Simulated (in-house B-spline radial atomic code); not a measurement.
# Ionising the radon ion Rn⁴⁺ with different functionals

Computed with a B-spline radial code for spherical atoms: scalar-relativistic (spin-free X2C) Hamiltonian, Fermi nucleus of rms radius 5.6915 fm, spin-polarised at highest spin, spherical fractional occupations for the functionals, the average over the highest-spin determinants for Hartree-Fock. The ionisation energy is the difference of two self-consistent energies, [Xe] 4f14 5d10 6s2 6p2 → [Xe] 4f14 5d10 6s2 6p1, without Breit or QED terms; ε is the level of the shell that loses the electron (its least bound occupied spin orbital). There is no spin-orbit coupling in this Hamiltonian.

Hybrids are left out here: with spherical fractional occupations of an open shell their exact exchange keeps a self-interaction that integer-occupation calculations don't have.

```
           method          rung  ΔSCF (eV)  -ε(6p) (eV)
     Hartree-Fock  Hartree-Fock      50.11        50.38
         LDA VWN5           LDA      51.10        45.92
         LDA PW92           LDA      51.09        45.91
LDA exchange-only           LDA      49.91        44.77
              PBE           GGA      50.78        45.68
           PBEsol           GGA      50.88        45.76
             BLYP           GGA      50.67        45.48
             RPBE           GGA      50.69        45.62
             PW91           GGA      50.89        45.77
             BP86           GGA      50.95        45.81
             AM05           GGA      50.86        45.74
             OLYP           GGA      50.75        45.68
             TPSS      meta-GGA      50.71        45.67
             SCAN      meta-GGA      51.06        46.16
           r2SCAN      meta-GGA      51.02        46.06
          revTPSS      meta-GGA      50.72        45.71
```

(1) How do they compare with the NIST value?

Answers

(1) NIST lists 53 eV ± 1.9 (tabulated theory, ground level to ground level). Errors run from -2.99 to -1.80 eV; all lie within about twice that uncertainty, so the table can't rank the methods. Hartree-Fock also lacks correlation.

Cost: 16 timed runs behind this needed 0.58 to 1.2 s of wall time each (median 0.66 s), on one thread (processor not recorded).
